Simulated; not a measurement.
Reactions of CH7BN2 (`CB(N)N`).

Gas-phase electronic energies from the program, PBE0-D4/def2-TZVP geometries. CCSD(T)/CBS is the MP2 limit (def2-TZVPP, def2-QZVPP) plus CCSD(T) − MP2 in def2-TZVPP, frozen cores. This one scheme is used for every species. DFT in def2-TZVPP. Elements past krypton have def2 core potentials. For Mg, Zr outer-core shells are correlated without core-valence functions, which leaves a few kJ/mol of doubt a bond. Scalar relativity is left out up to krypton. One conformer a species, not always the lowest.

| reaction | PBE0-D4 (kJ/mol) | B2PLYP (kJ/mol) | ωB97X-V (kJ/mol) | HF/CBS(def2) (kJ/mol) | CCSD(T)/CBS(def2) (kJ/mol) |
| --- | --- | --- | --- | --- | --- |
| `CB(N)N` + CH₃OH → `COB(N)N` + CH₄ | -107 | -113 | -111 | -121 | -109 |
| `CB(N)N` + `CC(C)[O][Zn][F]` → `CC(C)OB(N)N` + `[CH3][Zn][F]` | -75 | -73 | -73 | -69 | -69 |
| `CB(N)N` + `C[CH2][ZnH]` → `CBN` + `C[CH2][Zn][NH2]` | 70 | 61 | 66 | 73 | 59 |
| `CB(N)N` + H₂S → `NB(N)S` + CH₄ | -60 | -58 | -57 | -56 | -57 |
| `CB(N)N` + CH₃SH → `CSB(C)N` + NH₃ | 17 | 25 | 22 | 40 | 18 |
| `CB(N)N` + `[OH][Zr]([OH])([Cl])[c]1ccccc1` → `NBN` + `C[O][Zr]([OH])([Cl])[c]1ccccc1` | 82 | 76 | 79 | 71 | 84 |
| `CB(N)N` + `[CH3][Mg][OH]` → `C[O][Mg][CH3]` + `NBN` | 95 | 92 | 92 | 81 | 99 |
| `CB(N)N` + `[SiH3][SiH3]` → `CB(N)[SiH2][SiH3]` + NH₃ | 89 | 102 | 97 | 122 | 94 |
| `CB(N)N` + `C[SiH2]B(O)Cl` → `CB(N)B(O)Cl` + `C[SiH2]N` | 39 | 32 | 33 | 30 | 31 |
| `CB(N)N` + `C[S][Mg][SH]` → `CSB(C)N` + `[NH2][Mg][SH]` | 80 | 79 | 77 | 99 | 76 |

Largest T1 diagnostic: 0.016, for `CC(C)[O][Zn][F]`.

Wall times of runs on species here (3 to 20 atoms): PBE0-D4/def2-TZVPP single point (27 runs), 0.25 to 11 s each on 2 to 4 threads, plus one NVIDIA H100 GPU for 4 of the runs; PBE0-D4/def2-TZVP vibrational analysis (19 runs), 1.7 s to 3.6 min each on 2 to 4 threads. They ran on various AMD EPYC, Arm Neoverse and Intel Xeon processors (where recorded). Some hosts and some GPUs were shared with other jobs. The program was a development build.
